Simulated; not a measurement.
# What each rung costs, and what it gives

Saddle point of CH₄BClF₂, closed shell (BClF₂ ([F][B]([F])[Cl]) + CH₄ → CH₃BF₂ ([CH3][B]([F])[F]) + HCl; bonds formed: B1–C6, Cl2–H5; bonds broken: B1–Cl2, H5–C6), PBE0-D4/def2-TZVP structure:

B1  (-0.694, -0.151, -0.493)
Cl2  (-0.203, -2.209, -0.185)
F3  (-0.547, 0.079, -1.795)
F4  (-1.876, 0.045, 0.084)
H5  (0.383, -0.819, 0.253)
C6  (0.584, 0.550, 0.424)
H7  (1.602, 0.494, 0.037)
H8  (0.196, 1.541, 0.164)
H9  (0.556, 0.470, 1.511)
(Å)

Barriers are electronic and count from the start structure reached by relaxing down the imaginary mode.

Computed with an electronic-structure code (basis: as named in each row); correlated methods freeze the cores. B3LYP uses VWN-RPA correlation. Extrapolation: Hartree–Fock as exp(−7.88 √X), correlation as X^−2.97.

Times are rough, for one single point on 4 threads of a shared host (Intel Xeon).

The estimate by CCSD(T) at an estimated basis limit (MP2 extrapolated from triple and quadruple zeta, plus CCSD(T) − MP2 in triple zeta) is 214.1 kJ/mol.

```
      method       basis  time (s)  barrier (kJ/mol)  method less estimate
          HF      STO-3G   under 1             395.2                 181.1
      PBE-D4      STO-3G   under 1             270.5                  56.4
       SPW92    def2-SVP   under 1             121.6                 -92.5
    B3LYP-D4       6-31G         1             212.1                  -2.0
      PBE-D4    def2-SVP         1             163.8                 -50.3
     PBE0-D4    def2-SVP         2             181.3                 -32.8
       SPW92  def2-TZVPP         3             131.9                 -82.2
     BLYP-D4  def2-TZVPP         4             202.2                 -11.9
      PBE-D4  def2-TZVPP         4             174.1                 -40.0
     wB97M-V    def2-SVP         4             196.0                 -18.1
    B3LYP-D4  def2-TZVPP         5             212.2                  -1.9
    BHLYP-D4  def2-TZVPP         6             232.5                  18.4
     PBE0-D4  def2-TZVPP         6             189.6                 -24.5
   r2SCAN-D4  def2-TZVPP         6             186.2                 -27.9
CAM-B3LYP-D4  def2-TZVPP         6             215.3                   1.2
     CCSD(T)    def2-SVP         7             231.7                  17.6
  r2SCAN0-D4  def2-TZVPP         7             196.9                 -17.2
  RPA on PBE  def2-TZVPP         8             219.5                   5.4
    PBE-QIDH  def2-TZVPP        10             204.1                 -10.0
      B2PLYP  def2-TZVPP        10             218.7                   4.6
      B97M-V  def2-TZVPP        11             209.2                  -4.9
     wB97X-V  def2-TZVPP        13             211.8                  -2.3
     wB97M-V  def2-TZVPP        13             208.2                  -5.9
         MP2  def2-QZVPP        32             207.8                  -6.3
     CCSD(T)  def2-TZVPP       120             218.2                   4.1
```

All methods are single points on the PBE0-D4 structures.

The T1 diagnostic stays at or below 0.012.

Labels in which every atom is bracketed show which atoms are joined, not bond orders.
